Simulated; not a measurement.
`[OH][Al]1[CH2][CH]1[SiH3]` + `C[O][AlH][NH2]` → `C[O][Al]([NH2])[SiH3]` + `[OH][Al]1[CH2][CH2]1`  (formal exchange of groups at the Si–C bond)

Gas-phase electronic energies from the program, PBE0-D4/def2-TZVP geometries. CCSD(T)/CBS adds triple-zeta CCSD(T) − MP2 to the extrapolated MP2 energy (def2 sets, frozen cores). This one scheme is used for every species. DFT in def2-TZVPP. B3LYP here is the variant with VWN-RPA as its local correlation; programs differ in this. Each species was taken in one conformer, which may not be the lowest. Close contacts that the SMILES don't draw, and that count in the energies: H···Al 1.90 Å in `[OH][Al]1[CH2][CH]1[SiH3]`.

```json
{"level": "r2SCAN-D4", "ΔE (kJ/mol)": "21.6", "difference from CCSD(T)/CBS": "2.3"}
{"level": "B2PLYP", "ΔE (kJ/mol)": "13.0", "difference from CCSD(T)/CBS": "-6.3"}
{"level": "r2SCAN", "ΔE (kJ/mol)": "21.2", "difference from CCSD(T)/CBS": "1.9"}
{"level": "B3LYP", "ΔE (kJ/mol)": "4.6", "difference from CCSD(T)/CBS": "-14.7"}
{"level": "MP2/def2-TZVPP", "ΔE (kJ/mol)": "28.2", "difference from CCSD(T)/CBS": "8.9"}
{"level": "CCSD/def2-TZVPP", "ΔE (kJ/mol)": "12.8", "difference from CCSD(T)/CBS": "-6.5"}
{"level": "HF/def2-QZVPP", "ΔE (kJ/mol)": "3.9", "difference from CCSD(T)/CBS": "-15.4"}
{"level": "SCS-MP2/def2-QZVPP", "ΔE (kJ/mol)": "23.9", "difference from CCSD(T)/CBS": "4.6"}
{"level": "HF/CBS(def2)", "ΔE (kJ/mol)": "4.1", "difference from CCSD(T)/CBS": "-15.2"}
{"level": "CCSD/CBS(def2)", "ΔE (kJ/mol)": "16.2", "difference from CCSD(T)/CBS": "-3.1"}
{"level": "CCSD(T)/CBS", "ΔE (kJ/mol)": "19.3", "difference from CCSD(T)/CBS": "0"}
```

Largest T1 diagnostic among the species: 0.013.

The D4 term adds +5.6 kJ/mol with B3LYP and +2.6 kJ/mol with PBE0; it sums over pairs of atoms, weighted by their polarisabilities, and B3LYP, whose exchange is more repulsive, gets the larger term. From PBE to PBE0 (25 % exact exchange), in def2-TZVPP and without D4, ΔE moves by +4.0 kJ/mol. In def2-TZVPP, CCSD(T) changes the Hartree–Fock value by +13.4 kJ/mol (the triples alone add +3.1 kJ/mol) and MP2 changes it by +25.6 kJ/mol.

CCSD(T)/CBS has its own doubt, a few kJ/mol and more with outer-core shells, so smaller differences from it don't rank the levels.

Wall times of runs on species here (9 to 13 atoms): PBE0-D4/def2-TZVPP single point (4 runs), 1.3 to 5.5 s each on 2 to 4 threads; r2SCAN-D4/def2-TZVPP single point (4 runs), 2 to 10 s each on 2 to 4 threads; MP2/def2-QZVPP single point (3 runs), 8 to 31 s each on 2 to 4 threads; CCSD(T)/def2-TZVPP single point (4 runs), 11 s to 4.2 min each on 2 to 4 threads, plus one NVIDIA H100 GPU for one of the runs; PBE0-D4/def2-TZVP vibrational analysis, 52 s on 2 threads; PBE0-D4/def2-TZVP relaxation (4 runs), 12 s to 2 min each on 2 to 4 threads. They ran on various AMD EPYC, Arm Neoverse and Intel Xeon processors (where recorded). Some hosts and some GPUs were shared, so the times are rough. The program was a development build.
